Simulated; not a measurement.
The numbers below are computed, except where a source is named.
Pd4+, configuration [Ar] 3d10 4s2 4p5 4d6 4f1 (not the ground configuration).

Level of theory: scalar-relativistic Kohn-Sham, BLYP, spin-polarised, spherical densities, finite nucleus; open shells are filled with parallel spins first (spin-orbit coupling, left out, can overturn this in heavy ions); Fermi nuclear charge, rms radius 4.5318 fm (a radial shooting solver on a logarithmic mesh with Libxc functionals).

Energy parts (hartree):
part                        energy
total                  -5039.06653
kinetic                 5227.17620
electron-nucleus      -12073.26306
Hartree                 1949.24494
exchange-correlation    -142.22461

Orbitals (lengths in bohr, moments of r in powers of bohr; <r^-3> diverges for s and p1/2):
orbital,occ.,eigenvalue (hartree),<1/r>,<r^-3>,<r^2>
1s up,1,-890.8313,48.24,-,0.001371
1s down,1,-890.8226,48.24,-,0.001371
2s up,1,-132.2913,10.94,-,0.02256
2s down,1,-132.2531,10.94,-,0.02256
2p up,3,-118.8932,10.58,3506,0.01776
2p down,3,-118.8599,10.58,3507,0.01776
3s up,1,-25.92538,3.829,-,0.1646
3s down,1,-25.89846,3.828,-,0.1644
3p up,3,-21.52343,3.648,619.6,0.1665
3p down,3,-21.49299,3.648,619.2,0.1662
3d up,5,-14.53267,3.423,84.40,0.1523
3d down,5,-14.49158,3.423,84.39,0.1519
4s up,1,-5.60082,1.490,-,0.9647
4s down,1,-5.41587,1.495,-,0.9641
4p up,3,-4.30164,1.355,108.2,1.136
4p down,2,-4.11550,1.356,108.7,1.143
4d up,5,-2.38852,1.093,10.50,1.689
4d down,1,-2.21642,1.078,10.24,1.761
5s up,0,-1.67667,0.6075,-,5.225
5s down,0,-1.61067,0.5906,-,5.449
5p up,0,-1.34299,0.5328,18.92,6.716
5p down,0,-1.29157,0.5190,17.75,6.990
5d up,0,-0.88624,0.4119,1.765,11.36
4f up,1,-0.79943,0.5205,0.3623,7.018
5f up,0,-0.47032,0.2869,0.1722,30.34

The highest occupied level is 4f up at -21.754 eV. The configuration is held as typed, so some empty levels lie below it. The electron density at the nucleus is 1.361e+05 e/bohr^3 (large components only). Summed over all electrons, <r^2> = 27.85 bohr^2, which gives a Langevin (diamagnetic) susceptibility term of -22.1 x 10^-6 cm^3/mol. The spin density at the nucleus is -3.996 e/bohr^3 (1s -0.815, 2s -1.575, 3s 0.830, 4s -2.436). The density falls to 0.001 e/bohr^3 at r = 3.63 bohr.

Timing: the calculation behind this took 0.25 s (wall time) on one thread (processor not recorded).
